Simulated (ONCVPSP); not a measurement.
# Logarithmic derivatives: Nd (Z = 60), ONCV

- Element: neodymium (Nd)
- Generator: ONCVPSP 4.0.1
- Type: optimised norm-conserving Vanderbilt (ONCV)
- Functional: PBE
- Relativity: fully relativistic
- Frozen core: [Kr] 4d10
- Valence charge: 14
- Reference configuration: 4f3 5s2 5p6 5d1 6s2
- Partial waves: 5s+6s: rc 2.80 bohr, ncon 4, nbas 8, qcut 5.1 1/bohr, 2 projectors; 5p: rc 2.15 bohr, ncon 4, nbas 8, qcut 6.7 1/bohr, 1 projector; 5d: rc 3.75 bohr, ncon 4, nbas 9, qcut 3.5 1/bohr, 1 projector; 4f: rc 1.65 bohr, ncon 4, nbas 9, qcut 11.2 1/bohr, 1 projector
- Local potential: polynomial inside 1.30 bohr (lpopt 5, dvloc0 8 Ha)
- Core correction: Teter function fitted to the true core (icmod 2), fcfact 0.75

Open shells are filled in proportion to 2j + 1.

The phase is arctan(r·R′/R) of the radial function R(r), unwrapped; energies in Ha, scanned from -3 to 5 Ha. A pole is an energy at which the radial function vanishes at the test radius. The pseudo phase is shifted by a multiple of π to meet the all-electron one at the reference energy, and phase errors are pseudo minus all-electron; the curves can meet again beyond the range given. Levels narrower than the energy grid can be missing from the lists of poles.

| channel | radius (bohr) | reference energy (Ha) | poles, all-electron | poles, pseudo | unbroken range about the reference energy with phases within 0.05 rad | phase error 1 Ha above the reference energy (rad) |
| --- | --- | --- | --- | --- | --- | --- |
| s | 2.85 | -0.14 | -1.55, 1.59 | -1.55, 1.55, 3.21 | below 2.2 | -0.002 |
| p3/2 | 2.19 | -0.87 | -0.21 | -0.22, 3.57 | below 0.8 | -0.010 |
| p1/2 | 2.19 | -0.99 | -0.43 | -0.44, 3.47 | below 0.6 | -0.011 |
| d5/2 | 3.82 | -0.10 | 0.03, 1.52, 3.95 | 0.03, 1.80, 4.47 | below 0.3 | +0.092 |
| d3/2 | 3.82 | -0.11 | 0.01, 1.50, 3.91 | 0.02, 1.80, 4.63 | below 0.3 | +0.096 |
| f7/2 | 1.67 | -0.25 | 0.09 | 0.10 | below 0.7 | +0.056 |
| f5/2 | 1.67 | -0.26 | 0.06 | 0.08 | below 0.7 | +0.057 |

Note: no bound ghost flagged; GHOST(+) flagged for s at 78.6 eV.

Phases in the s channel:

```
E (Ha)  all-electron   pseudo
 -2.98         1.377    1.377
 -2.76         1.363    1.363
 -2.54         1.346    1.346
 -2.32         1.322    1.322
 -2.10         1.284    1.284
 -1.88         1.192    1.192
 -1.66        -0.553   -0.553
 -1.44        -1.715   -1.715
 -1.22        -1.817   -1.817
 -1.00        -1.891   -1.891
 -0.78        -1.981   -1.981
 -0.56        -2.122   -2.122
 -0.34        -2.398   -2.398
 -0.12        -3.003   -3.003
  0.10        -3.797   -3.797
  0.32        -4.223   -4.223
  0.54        -4.419   -4.420
  0.76        -4.527   -4.529
  0.98        -4.596   -4.599
  1.20        -4.646   -4.650
  1.42        -4.685   -4.691
  1.64        -4.719   -4.728
  1.86        -4.751   -4.766
  2.08        -4.783   -4.812
  2.30        -4.820   -4.885
  2.52        -4.865   -5.077
  2.74        -4.928   -6.910
  2.96        -5.032   -7.708
  3.18        -5.253   -7.841
  3.40        -5.895   -7.919
  3.62        -6.976   -7.999
  3.84        -7.411   -8.122
  4.06        -7.574   -8.418
  4.28        -7.657   -9.526
  4.50        -7.708  -10.453
  4.72        -7.743  -10.696
  4.94        -7.769  -10.796
```

The ONCVPSP run behind this needed 5.6 s of wall time on one thread (processor not recorded).
